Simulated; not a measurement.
The numbers below are computed, except where a source is named.
Fe3+, configuration [Ar] 3d3 4f2 (not the ground configuration).

Code: a radial shooting solver on a logarithmic mesh with Libxc functionals. Model: scalar-relativistic Kohn-Sham, exchange-only PBE, spin-polarised, spherical densities, finite nucleus; open shells are filled with parallel spins first; Fermi nuclear charge, rms radius 3.7377 fm.

Energy parts (eV):
part                  energy
total             -34454.275
kinetic            34895.993
electron-nucleus  -80988.139
Hartree            13066.725
exchange           -1428.854

Orbitals (lengths in bohr, moments of r in powers of bohr):
| orbital | occ. | eigenvalue (eV) | <r> | <r^4> | <r^2> |
|---|---|---|---|---|---|
| 1s up | 1 | -7068.062 | 0.05846 | 0.00005434 | 0.004596 |
| 1s down | 1 | -7068.076 | 0.05846 | 0.00005434 | 0.004596 |
| 2s up | 1 | -890.8080 | 0.2671 | 0.01238 | 0.08423 |
| 2s down | 1 | -888.6906 | 0.2666 | 0.01228 | 0.08393 |
| 2p up | 3 | -769.2665 | 0.2357 | 0.009478 | 0.06829 |
| 2p down | 3 | -767.6647 | 0.2352 | 0.009378 | 0.06797 |
| 3s up | 1 | -159.5156 | 0.7838 | 0.7816 | 0.7050 |
| 3s down | 1 | -154.7497 | 0.7867 | 0.7962 | 0.7106 |
| 3p up | 3 | -124.7283 | 0.8119 | 0.9839 | 0.7690 |
| 3p down | 3 | -120.0377 | 0.8164 | 1.012 | 0.7782 |
| 3d up | 3 | -69.7331 | 0.8683 | 1.710 | 0.9198 |
| 3d down | 0 | -65.0688 | 0.8810 | 1.828 | 0.9492 |
| 4s up | 0 | -42.9614 | 2.019 | 31.00 | 4.596 |
| 4p up | 0 | -34.3277 | 2.254 | 49.06 | 5.749 |
| 4d up | 0 | -22.2326 | 2.844 | 127.6 | 9.208 |
| 4f up | 2 | -13.5379 | 3.677 | 361.1 | 15.28 |
| 5f up | 0 | -7.4778 | 7.035 | 4457 | 56.28 |

The highest occupied level is 4f up at -13.538 eV. The configuration is held as typed, so some empty levels lie below it. The spin density at the nucleus is -1.104 e/bohr^3 (1s -0.027, 2s -2.334, 3s 1.256). Summed over all electrons, <r^2> = 39.95 bohr^2, which gives a Langevin (diamagnetic) susceptibility term of -31.6 x 10^-6 cm^3/mol. Spin moment in Bohr magnetons: 5.

Time and hardware: the calculation behind this took 0.16 s on one thread (processor not recorded).
